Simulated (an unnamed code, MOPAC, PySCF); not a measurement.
Constitutional and geometric isomers with formula C3H8S. All species are isolated molecules in the gas phase. One relaxed conformer stands for each flexible species; it need not be the lowest. Strings in code marks are SMILES.

Quantity: vertical ionisation energy (energy after one electron is removed minus that of the parent at the parent's geometry), in eV.

Level 1: PBE-D3(BJ)/def2-TZVP // r2SCAN-D4/def2-TZVP (PySCF)
Level 2: frozen-core MP2/cc-pVTZ // r2SCAN-D4/def2-TZVP (unnamed code)
Level 3: PBE/6-31G* // r2SCAN-D4/def2-TZVP (PySCF)
Level 4: minus the HOMO energy of AM1 // r2SCAN-D4/def2-TZVP (MOPAC)

```csv
species,level 1,level 2,level 3,level 4
"`CCCS` (C–C–C–S torsion -177°, C–C–S–H torsion -62°)",8.94,9.22,8.90,9.00
`CC(C)S` (C–C–S–H torsion 63°),8.92,9.18,8.88,8.98
`CCSC` (C–C–S–C torsion 67°),8.35,8.63,8.32,8.59
```
